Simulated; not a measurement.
The numbers below are computed, except where a source is named.
Ionisation ladder of tantalum, from Ta to Ta21+. Each ion is in the ground configuration listed by NIST, and IE = E(next ion) - E(this ion). Level of theory: Dirac Kohn-Sham, PBE, spin-unpolarised, spherical densities, finite nucleus; open shells fill j = l - 1/2 first; Fermi nuclear charge, rms radius 5.3507 fm (a radial shooting solver on a logarithmic mesh with Libxc functionals).

| species | configuration | E (hartree) | IE, Delta-SCF (eV) | -e(HOMO) (eV) | HOMO | <r> HOMO (bohr) | IE, NIST (eV) | kind | error (eV) |
|---|---|---|---|---|---|---|---|---|---|
| Ta | [Xe] 4f14 5d3 6s2 | -15623.6387 | 8.368 | 3.740 | 5d3/2 | 2.22 | 7.550 | exp. | +0.819 |
| Ta+ | [Xe] 4f14 5d3 6s1 | -15623.3311 | 14.858 | 10.657 | 5d3/2 | 2.07 | 16.2 | semi-emp. | -1.342 |
| Ta2+ | [Xe] 4f14 5d3 | -15622.7851 | 23.864 | 18.507 | 5d3/2 | 1.96 | 23 | theory | +0.764 |
| Ta3+ | [Xe] 4f14 5d2 | -15621.9081 | 35.434 | 29.449 | 5d3/2 | 1.82 | 35 | theory | +0.434 |
| Ta4+ | [Xe] 4f14 5d1 | -15620.6059 | 48.082 | 41.598 | 5d3/2 | 1.72 | 48.27 | semi-emp. | -0.190 |
| Ta5+ | [Xe] 4f14 | -15618.8389 | 94.172 | 81.303 | 4f7/2 | 0.636 | 94.01 | semi-emp. | +0.162 |
| Ta6+ | [Xe] 4f13 | -15615.3782 | 120.44 | 107.37 | 4f7/2 | 0.614 | 119 | theory | +1.4 |
| Ta7+ | [Kr] 4d10 4f13 5s2 5p5 | -15610.9521 | 138.43 | 127.47 | 4f7/2 | 0.609 | 139 | theory | -0.6 |
| Ta8+ | [Kr] 4d10 4f13 5s2 5p4 | -15605.8649 | 156.87 | 147.58 | 5p3/2 | 1.19 | 159 | theory | -2.1 |
| Ta9+ | [Kr] 4d10 4f13 5s2 5p3 | -15600.1002 | 175.71 | 166.23 | 5p3/2 | 1.17 | 180 | theory | -4.3 |
| Ta10+ | [Kr] 4d10 4f13 5s2 5p2 | -15593.6428 | 207.65 | 191.64 | 4f7/2 | 0.594 | 213 | theory | -5.3 |
| Ta11+ | [Kr] 4d10 4f13 5s2 5p1 | -15586.0116 | 228.32 | 215.10 | 4f7/2 | 0.589 | 235 | theory | -6.7 |
| Ta12+ | [Kr] 4d10 4f13 5s2 | -15577.6210 | 255.63 | 239.12 | 4f7/2 | 0.583 | 262 | theory | -6.4 |
| Ta13+ | [Kr] 4d10 4f12 5s2 | -15568.2267 | 289.66 | 272.40 | 4f7/2 | 0.568 | 304 | theory | -14.3 |
| Ta14+ | [Kr] 4d10 4f11 5s2 | -15557.5819 | 334.16 | 307.17 | 4f7/2 | 0.554 | 338 | theory | -3.8 |
| Ta15+ | [Kr] 4d10 4f11 5s1 | -15545.3019 | 357.61 | 334.17 | 4f7/2 | 0.549 | 363 | theory | -5.4 |
| Ta16+ | [Kr] 4d10 4f11 | -15532.1600 | 380.37 | 361.65 | 4f7/2 | 0.545 | 396 | theory | -15.6 |
| Ta17+ | [Kr] 4d10 4f10 | -15518.1816 | 418.72 | 399.32 | 4f7/2 | 0.533 | 439 | theory | -20.3 |
| Ta18+ | [Kr] 4d10 4f9 | -15502.7938 | 458.39 | 438.34 | 4f7/2 | 0.522 | 482 | theory | -23.6 |
| Ta19+ | [Kr] 4d10 4f8 | -15485.9483 | 499.34 | 478.66 | 4f7/2 | 0.511 | 530 | theory | -30.7 |
| Ta20+ | [Kr] 4d10 4f7 | -15467.5977 | 541.55 | 520.24 | 4f7/2 | 0.501 | 570 | theory | -28.5 |
| Ta21+ | [Kr] 4d10 4f6 | -15447.6962 | 588.15 | 566.12 | 4f5/2 | 0.488 | 610 | theory | -21.8 |

Reference values: NIST Atomic Spectra Database (exp. = measured, semi-emp. = semi-empirical, theory = theoretical value adopted there). Errors are taken from the NIST values before rounding. The ionisation energy per charge of the ion left behind rises most, in proportion, at Ta5+ ([Xe] 4f14), from 9.616 to 15.695 eV. Against the entries that are not theoretical the mean signed error is +0.6 % and the largest +10.8 %. Spin polarisation and multiplet splitting are left out, so open shells lie too high by an amount that depends on their filling.

Beside tabulated values, note that spin-unpolarised runs miss the spin-polarisation part of the exchange energy of open shells.

Cost: 23 timed runs behind this took 0.14 to 0.25 s of wall time each (median 0.2 s), on one thread (processor not recorded).
